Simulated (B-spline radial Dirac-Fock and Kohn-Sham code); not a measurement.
**X-ray form factors of neutral atoms, Pt to Pu**

Model: Dirac-Fock densities. Program: an atomic code on a B-spline grid. f₀ is given at the stated s = sin θ/λ in Å⁻¹. The last column sums ⟨r²⟩ over the electrons.

```tsv
Z	element	f₀(0.35)	f₀(0.4)	f₀(0.5)	f₀(1.2)	f₀(2.5)	Σ⟨r²⟩ (bohr²)
78	Pt	55.090	51.894	46.308	23.279	11.967	61.32
79	Au	55.834	52.579	46.927	23.786	12.168	59.96
80	Hg	56.599	53.317	47.599	24.301	12.360	62.18
81	Tl	57.391	54.074	48.272	24.824	12.545	71.45
82	Pb	58.162	54.834	48.964	25.350	12.724	74.77
83	Bi	58.896	55.578	49.668	25.875	12.896	76.22
84	Po	59.589	56.296	50.376	26.398	13.063	76.76
85	At	60.242	56.980	51.077	26.915	13.226	76.78
86	Rn	60.861	57.630	51.765	27.424	13.385	76.49
87	Fr	61.488	58.255	52.419	27.925	13.543	106.1
88	Ra	62.139	58.878	53.047	28.418	13.699	116.6
89	Ac	62.788	59.518	53.682	28.905	13.857	116.5
90	Th	63.413	60.148	54.315	29.386	14.016	114.5
91	Pa	64.120	60.755	54.832	29.896	14.175	111.5
92	U	64.832	61.402	55.404	30.388	14.339	109.3
93	Np	65.575	62.074	55.981	30.878	14.507	107.1
94	Pu	66.375	62.764	56.536	31.376	14.679	103.2
```

Values without a named source are computed, but for edge energies of neutral atoms, which are taken from tables.
